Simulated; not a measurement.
Reaction (formal exchange of groups at a B–C bond): `OBC[SiH3]` + `C#CC` → `CC#CBO` + `C[SiH3]`

Gas-phase electronic energies from the program, PBE0-D4/def2-TZVP geometries. CCSD(T)/CBS is the MP2 limit (def2-TZVPP, def2-QZVPP) plus CCSD(T) − MP2 in def2-TZVPP, frozen cores. This one scheme is used for every species. Functionals use def2-TZVPP. Each species was taken in one conformer, which may not be the lowest.

| species | revPBE-D4 energy (Eh) |
| --- | --- |
| `OBC[SiH3]` | -431.91521 |
| `C#CC` | -116.67741 |
| `CC#CBO` | -217.43935 |
| `C[SiH3]` | -331.16839 |

**Question.** Work out ΔE.

**Answer.** ΔE = (-217.43935) + (-331.16839) − (-431.91521) − (-116.67741) = -0.01512 Eh = -39.7 kJ/mol. CCSD(T)/CBS gives -33.3 kJ/mol.

Largest T1 diagnostic among the species: 0.014.

From BLYP to BHLYP (50 % exact exchange), in def2-TZVPP and without D4, ΔE moves by +6.4 kJ/mol. In def2-TZVPP, CCSD(T) changes the Hartree–Fock value by +6.3 kJ/mol (the triples alone add −0.4 kJ/mol) and MP2 changes it by +5.1 kJ/mol. Leaving LDA and LC-ωPBE aside and taking each functional with its dispersion term where it has one, the values, not all of them listed here, spread over 10.0 kJ/mol, from B97M-V to ωB97M-V. LDA lies +5.5 kJ/mol from PBE without D4.

Wall-clock times of runs on species here (7 to 11 atoms): revPBE-D4/def2-TZVPP single point (4 runs), 0.6 to 2.9 s each; PBE0-D4/def2-TZVP vibrational analysis (4 runs), 18 s to 3.4 min each. They ran on 2 to 4 threads of various AMD EPYC, Arm Neoverse and Intel Xeon processors. The hosts were shared, and the program was a development build.
